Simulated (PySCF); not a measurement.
[Cu(CO)3]+, C3CuO3 (charge +1 and singlet state).
Bonds: Cu1–C2, Cu1–C4, Cu1–C6, C2–O3, C4–O5, C6–O7.

The closed-shell ground state was solved at several levels (PySCF, density fitting, gas phase, non-relativistic). Geometry: PBE0-D3(BJ)/def2-SVP; no solvent, vibrations or thermal averaging.

| level | basis functions | total energy (Eh) | HOMO (eV) | LUMO (eV) | gap (eV) |
| --- | --- | --- | --- | --- | --- |
| B3LYP/def2-SVPD | 163 | -1979.8619 | -14.25 | -8.06 | 6.19 |
| B3LYP/pcSseg-1 (pcSseg-2 on Cu) | 175 | -1980.3608 | -14.20 | -7.98 | 6.22 |
| PBE/pcSseg-1 (pcSseg-2 on Cu) | 175 | -1979.7175 | -12.86 | -8.75 | 4.11 |
| PBE0/pcSseg-1 (pcSseg-2 on Cu) | 175 | -1979.6774 | -14.46 | -7.69 | 6.77 |

(1) What might PBE/pcJ-1 (pcSseg-1 on Cu) (207 basis functions) give for the same quantities?

(2) In the pcSseg-1 (pcSseg-2 on Cu) basis, how does the gap go with the fixed share of exact exchange?

Results:

(1) Total energy -1979.5375 Eh, HOMO -12.80 eV, LUMO -8.69 eV, gap 4.11 eV.

(2) PBE (0 %) 4.11 eV; B3LYP (20 %) 6.22 eV; PBE0 (25 %) 6.77 eV. Each rise in the share widens the gap here.

Cost: 5 timed runs behind this (inputs of 7 atoms) needed 16 to 88 s of wall time each (median 30 s), on one thread of Arm Neoverse V1. For example: B3LYP/pcSseg-1 Cu:pcSseg-2 NMR shielding, 16 s; TDDFT B3LYP/def2-SVPD, 88 s. This isn't a like-for-like benchmark. The hosts were shared with other jobs.
